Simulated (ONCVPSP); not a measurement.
**Debugging a pseudopotential input (Pm (Z = 61), ONCVPSP 4.0.1)**

Command:

```bash
oncvpspr.x < Pm.dat > Pm.out
```

Input:

```
# ATOM AND REFERENCE CONFIGURATION
# atsym  z   nc   nv     iexc    psfile
  Pm 61.00    8    5  -116133      upf
#
#   n    l    f
    1    0    2.00
    2    0    2.00
    2    1    6.00
    3    0    2.00
    3    1    6.00
    3    2   10.00
    4    0    2.00
    4    1    6.00
    4    2   10.00
    4    3    5.00
    5    0    2.00
    5    1    6.00
    6    0    2.00
#
# PSEUDOPOTENTIAL AND OPTIMIZATION
# lmax
    3
#
#   l,   rc,      ep,       ncon, nbas, qcut
    0    2.40    0.00    4    9    4.40
    1    1.85    0.00    4    8    4.30
    2    1.00    0.00    3    8   18.20
    3    0.30    0.00    4    9    8.50
#
# LOCAL POTENTIAL
# lloc, lpopt,  rc(5),   dvloc0
    4    5    0.65    3.00
#
# VANDERBILT-KLEINMAN-BYLANDER PROJECTORs
# l, nproj, debl
    0    3    1.50
    1    2    3.10
    2    1    2.50
    3    1    2.50
#
# MODEL CORE CHARGE
# icmod, fcfact, rcfact
    0    0.00    0.00
#
# LOG DERIVATIVE ANALYSIS
# epsh1, epsh2, depsh
   -6.00    5.00    0.04
#
# OUTPUT GRID
# rlmax, drl
    6.00    0.01
#
# TEST CONFIGURATIONS
# ncnf
    4
# nvcnf
#   n    l    f
    5
    4    2   10.00
    4    3    5.00
    5    0    2.00
    5    1    6.00
    6    0    1.00
#
    5
    4    2   10.00
    4    3    5.00
    5    0    2.00
    5    1    6.00
    6    0    0.00
#
    5
    4    2   10.00
    4    3    4.00
    5    0    2.00
    5    1    6.00
    6    0    0.00
#
    6
    4    2   10.00
    4    3    5.00
    5    0    2.00
    5    1    6.00
    6    0    1.00
    6    1    1.00
#
```

This is an input that runs to its end, with one change: rc of l = 3 set to 0.30 bohr. The unchanged file is no sound one. Note: ghosts flagged at negative energy: s at -502.1 eV, p3/2 at -248.0 eV, p1/2 at -222.1 eV; GHOST(+) flagged for s at 143.1 eV. A true bound ghost makes a file unfit for plane-wave use.

Q: How does the run end?

A: The program refuses the input: "test_data: rc < rc(lloc) for l = 3. Not allowed.".

```
ONCVPSP  (Optimized Norm-Conservinng Vanderbilt PSeudopotential)
relativistic version 4.0.1

test_data: rc < rc(lloc) for l = 3.  Not allowed.
ERROR: test_data found   1 ERROR; stopping
```
